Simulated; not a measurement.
Input for the program: U-CCSD(T)/cc-pVTZ on BFH2 (SMILES BF), a point of a bond scan (R = 1.189 Å).

Input:
```yaml
crystal:
  periodic: [false, false, false]
  atoms:
    - {symbol: B, position_ang: [-0.09665943, -0.34946881, -0.56788092]}
    - {symbol: H, position_ang: [-1.20053317, -0.38394530, -1.01906350]}
    - {symbol: H, position_ang: [0.84753501, -0.89230724, -1.05482534]}
    - {symbol: F, position_ang: [0.07396359, 0.26741278, 0.43454125]}
basis:
  gaussian:
    orbitals: cc-pVTZ
correlation: {method: ccsd_t, electrons: outside_noble_gas}
scf: {omitted_lower_state_checks: [cluster_reference]}
magnetization: {spin_polarized: true, initial_magnetization: 0}
```

**Question.** What total energy does the run end on?

**Answer.** -125.7363 hartree (reference determinant -125.3581, T1 diagnostic 0.011).
